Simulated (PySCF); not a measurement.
Fill in the blanks.

Zn(SiH3)2 (singlet state).
SMILES: `[SiH3][Zn][SiH3]`

| property | level | value |
| --- | --- | --- |
| rotational constants A, B, C | PBE0-D3(BJ)/def2-SVP | 43.247, 1.332, 1.332 GHz |
| dipole moment | B3LYP/def2-SVPD | 0.02 D |
| HOMO energy | B3LYP/def2-SVPD | ? |
| LUMO energy | B3LYP/def2-SVPD | -1.64 eV |
| lowest singlet excitation | TDDFT B3LYP/def2-SVPD | 4.14 eV (299 nm, f = 0.000 summed over 2 states within 0.01 eV) |
| strongest line among the 15 lowest singlet transitions | TDDFT B3LYP/def2-SVPD | ? |
| lowest triplet excitation (Tamm–Dancoff) | TDA B3LYP/def2-SVPD | ? |
| static isotropic polarisability | B3LYP/def2-SVPD | 98.3 au |
| electronic spatial extent ⟨r²⟩ about the centre of nuclear charge | B3LYP/def2-SVPD | 912 bohr² |
| 1H chemical shifts (computed TMS as zero) by class | GIAO B3LYP/pcSseg-1 (pcSseg-2 on Zn) | ? |
| core binding energies | ΔSCF SCAN, pcX-2 on the ionised atom (unc-x2c-TZVPall on a metal), pcseg-1 elsewhere, spin-free X2C, 2p3/2 from a spin–orbit splitting computed afterwards within the 2p shell | ? |

Gas-phase values; electronic properties from PySCF, density fitting. Geometry: PBE0-D3(BJ)/def2-SVP; no solvent, vibrations or thermal averaging. Metal 2p energies of this one-determinant scheme are less reliable than its 1s energies.

(1) The lowest triplet excitation (Tamm–Dancoff)?

(2) What is the HOMO energy?

(3) The strongest line among the 15 lowest singlet transitions?

(4) What are the 1H chemical shifts (computed TMS as zero) by class?

(5) The core binding energies?

Answers

(1) 3.65 eV.

(2) -6.69 eV.

(3) S3 at 5.76 eV (215 nm, f = 0.680).

(4) 2.94 (6 H) ppm.

(5) Si2p3/2 106.0 (×2), Zn2p3/2 1027.0, Si1s 1845.7 (×2) eV.

The vertical singlet–triplet gap S1 − T1 is 0.49 eV (TDDFT singlet less Tamm–Dancoff triplet). The polarisability is 14.56 Å³ as a volume (1 au = 0.148185 Å³), or 1.54 au for each of the 64 electrons. The rotational constants are those of a nearly prolate symmetric top. In wavenumbers S1 is 33400 cm⁻¹ (1 eV = 8065.54 cm⁻¹). The principal polarisabilities are 76.4, 76.4 and 142.0 au; their mean is the isotropic value.

Cost: 4 timed runs behind this (inputs of 9 atoms) took 7.3 to 12 s of wall time each, on one thread (processor not recorded). For example: B3LYP/pcSseg-1 Zn:pcSseg-2 NMR shielding, 7.3 s; TDDFT B3LYP/def2-SVPD, 8.7 s; PBE0-D3(BJ)/def2-SVP geometry optimisation, 12 s. The times give a sense of scale, and aren't a controlled comparison.
